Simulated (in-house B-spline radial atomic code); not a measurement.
Spin-orbit splittings of orbital energies (j = l + 1/2 less j = l - 1/2) and ratios of mean radii (lower j over upper j) along the 101-electron series, configuration [Rn] 5f14 7s1. Computed with an all-electron radial atomic-structure program (B-spline basis): Dirac-Hartree-Fock, average of the configuration, finite nuclei.

| ion | Z | splitting of 5p (eV) | radius ratio of 5p | splitting of 5d (eV) | radius ratio of 5d | splitting of 4f (eV) | radius ratio of 4f |
| --- | --- | --- | --- | --- | --- | --- | --- |
| No+ | 102 | 111.71 | 0.87698 | 16.988 | 0.96201 | 21.044 | 0.98241 |
| Lr2+ | 103 | 119.36 | 0.87434 | 18.049 | 0.96165 | 22.256 | 0.98211 |
| Rf3+ | 104 | 127.53 | 0.87172 | 19.198 | 0.96135 | 23.524 | 0.98181 |

Cost: 3 timed runs behind this took 1.8 to 3.3 s of wall time each, on one thread (processor not recorded).
